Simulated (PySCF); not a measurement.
Electrostatic solvation of a mixed set.

Computed with PySCF at CAM-B3LYP/def2-SVPD, non-relativistic, each on one gas-phase PBE0-D3(BJ)/def2-SVP geometry that isn't relaxed in the solvent. The solvent is an IEF-PCM continuum (cavity from Bondi-type radii × 1.2). The model holds no explicit solvent molecules, cavitation or dispersion. Spin–orbit coupling is left out although an atom past zinc is present.

Question: Order them by E(solvent) − E(gas) in methanol (ε = 32.61), most negative first (kJ/mol).
A. `[CH2:1]=[N:2][SiH2:3][CH:4]1[CH2:5][CH2:6]1` with C1–N2–Si3–C4 -119°, N2–Si3–C4–C5 85°
B. `[CH2:1]=[CH:2][C:3](=[CH2:4])[C:5](=[CH2:6])[C:7]([NH2:8])=[O:9]` with C1–C2–C3–C4 -164°, C2–C3–C5–C6 39°, C3–C5–C7–N8 -144°, C5–C7–N8–H 15° and 180°
C. bromopentafluoroethane (`FC(F)(F)C(F)(F)Br`)

Answer: B (-44.5), A (-14.9), C (-4.1).

| SMILES | charge | ΔE (kJ/mol) | polarisation term (kJ/mol) | HOMO shift (eV) | dipole gas (D) | dipole solvent (D) | atoms | lowest singlet, gas (eV) | lowest singlet, solvent (eV) |
| --- | --- | --- | --- | --- | --- | --- | --- | --- | --- |
| C=CC(=C)C(=C)C(N)=O | 0 | -44.5 | -55.3 | -0.02 | 3.62 | 5.20 | 18 | 4.93 | 4.99 |
| C=N[SiH2]C1CC1 | 0 | -14.9 | -17.9 | -0.08 | 1.25 | 1.82 | 15 | 4.10 | 4.21 |
| FC(F)(F)C(F)(F)Br | 0 | -4.1 | -4.3 | +0.16 | 0.71 | 0.88 | 8 | 6.24 | 6.28 |

The polarisation term is half the interaction of the solute with the induced surface charges. Singlets are vertical TDDFT energies (frozen core, non-equilibrium response), the lowest in each medium.

Timing: 6 timed runs behind this (TDDFT CAM-B3LYP/def2-SVPD; inputs of 8 to 18 atoms) needed 59 s to 2.1 min of wall time each (median 93 s), on one thread of Arm Neoverse N1 (where recorded). Some hosts were shared, so the times are rough.
